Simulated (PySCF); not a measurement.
From one molecule to another.

First species: C3H12N2Si3.
Numbering: `[CH2:1]=[CH:2][Si@@H:3]([N:4]=[CH2:5])[N:6]([SiH3:7])[SiH3:8]` (hydrogens: H9, H10 on C1; H11 on C2; H12 on Si3; H13, H14 on C5; H15, H16, H17 on Si7; H18, H19, H20 on Si8)

Second species: C4H14O2Si3.
Numbering: `[O:1]=[C:2]([OH:3])[CH2:4][CH2:5][C:6]([SiH3:7])([SiH3:8])[SiH3:9]` (hydrogens: H10 on O3; H11, H12 on C4; H13, H14 on C5; H15, H16, H17 on Si7; H18, H19, H20 on Si8; H21, H22, H23 on Si9)

Levels: PBE0/pcSseg-1 for dipole moment, HOMO energy, LUMO energy and HOMO–LUMO gap; GFN2-xTB for rotational constant A and rotational constant C. Geometries: GFN2-xTB. Each species is one conformer at its optimised geometry, gas phase, non-relativistic unless stated; the electronic structure was computed with PySCF and density fitting.

Dipoles, sizes and rotational constants follow the conformer. The torsions of the flexible species, by atom-mapped SMILES:
- `[CH2:1]=[CH:2][Si@@H:3]([N:4]=[CH2:5])[N:6]([SiH3:7])[SiH3:8]`: C1–C2–Si3–N4 10°, C2–Si3–N4–C5 125°, C2–Si3–N6–Si7 -1°
- `[O:1]=[C:2]([OH:3])[CH2:4][CH2:5][C:6]([SiH3:7])([SiH3:8])[SiH3:9]`: O1–C2–C4–C5 -88°, C2–C4–C5–C6 179°, C4–C5–C6–Si7 179°, H–O3–C2–O1 1°

Values for the first species:

```
Dipole moment         : 1.21 D
HOMO energy           : -6.90 eV
LUMO energy           : -0.79 eV
HOMO–LUMO gap         : 6.11 eV
Rotational constant A : 1.454 GHz
Rotational constant C : 0.676 GHz
```

Estimate the same properties for the second species, and the change in each.

```
             property      first     second  second less first
        dipole moment     1.21 D     1.50 D            +0.29 D
          HOMO energy   -6.90 eV   -8.09 eV           -1.19 eV
          LUMO energy   -0.79 eV    0.01 eV           +0.80 eV
        HOMO–LUMO gap    6.11 eV    8.10 eV           +1.99 eV
rotational constant A  1.454 GHz  1.328 GHz         -0.126 GHz
rotational constant C  0.676 GHz  0.499 GHz         -0.177 GHz
```

On the first: The dipole equals about 4.0 × 10⁻³⁰ C·m (1 D = 3.33564 × 10⁻³⁰ C·m).

On the second: The dipole matches unit charges of opposite sign 0.31 Å apart (1 e·Å = 4.8032 D).

Of two timed runs behind this (PBE0/pcSseg-1 NMR shielding; inputs of 20 to 23 atoms), the shorter took 53 s of wall time and the longer 1.8 min, on one thread of Arm Neoverse N1 or Intel Xeon Platinum 8488C. The hosts were shared with other jobs, which can slow a run.
